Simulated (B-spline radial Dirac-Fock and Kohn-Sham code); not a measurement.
**Form factor and incoherent scattering function of Cl²⁺**

System: Cl²⁺, [Ne] 3s2 3p3, inside a Watson sphere of charge -2 and radius 3 Å (a model of the Madelung potential; inside it an electron's potential energy is raised by 9.6 eV).

Input of the calculation (task.json; shells as n, l, electrons):

```json
{"items": [{
  "Z": 17,
  "q": 2,
  "cfg": [[1, 0, 2], [2, 0, 2], [2, 1, 6], [3, 0, 2], [3, 1, 3]],
  "A": 35,
  "rrms": 3.3654,
  "watson": [-2, 3.0],
  "do": ["scatter"],
  "s": [0.0, 0.06, 0.08, 0.1, 0.13, 0.16, 0.2, 0.25, 0.31, 0.39, 0.49, 0.61, 0.76, 0.95, 1.2, 1.5, 1.87, 2.34, 2.93, 3.67, 4.59, 5.75, 7.19],
  "pz": [0, 0.1, 0.2, 0.3, 0.4, 0.5, 0.6, 0.8, 1.0, 1.2, 1.4, 1.6, 1.8, 2.0, 2.5, 3.0, 4.0, 5.0, 7.0, 10.0, 15.0, 20.0, 30.0, 40.0, 60.0, 100.0],
  "hv_scatter": [1000, 8047.8, 10000, 20000, 50000, 200000, 500000, 1000000]
}]}
```

Run with: `python xray_run.py task.json out`

Model: relativistic Hartree-Fock (Dirac-Fock) wave functions, averaged over the configuration. Program: a B-spline atomic structure program. f₀ is the Fourier transform of the spherical electron density, S the Waller-Hartree incoherent function, and s = sin θ/λ. The electron scattering factor follows from the Mott-Bethe formula f_e = 0.023934 Å⁻¹·(Z − f₀)/s².

| s (Å⁻¹) | f₀ | S | f_e (Å) |
| --- | --- | --- | --- |
| 0 | 15.000 | 0.000 | – |
| 0.06 | 14.600 | 0.515 | 15.957 |
| 0.08 | 14.306 | 0.879 | 10.074 |
| 0.1 | 13.950 | 1.306 | 7.300 |
| 0.13 | 13.327 | 2.012 | 5.202 |
| 0.16 | 12.640 | 2.739 | 4.076 |
| 0.2 | 11.699 | 3.657 | 3.172 |
| 0.25 | 10.594 | 4.646 | 2.453 |
| 0.31 | 9.477 | 5.588 | 1.874 |
| 0.39 | 8.369 | 6.540 | 1.358 |
| 0.49 | 7.410 | 7.481 | 0.956 |
| 0.61 | 6.519 | 8.473 | 0.674 |
| 0.76 | 5.494 | 9.592 | 0.477 |
| 0.95 | 4.294 | 10.777 | 0.337 |
| 1.2 | 3.063 | 11.908 | 0.232 |
| 1.5 | 2.158 | 12.747 | 0.158 |
| 1.87 | 1.611 | 13.337 | 0.105 |
| 2.34 | 1.307 | 13.796 | 0.069 |
| 2.93 | 1.092 | 14.196 | 0.044 |
| 3.67 | 0.867 | 14.536 | 0.029 |
| 4.59 | 0.626 | 14.775 | 0.019 |
| 5.75 | 0.404 | 14.911 | 0.012 |
| 7.19 | 0.236 | 14.971 | 0.008 |

f₀ starts at the number of electrons, 15, and has fallen to half at s ≈ 0.48 Å⁻¹. The sum of ⟨r²⟩ over the electrons is 15.59 bohr². For an ion f_e diverges as s goes to zero, because of the net charge.
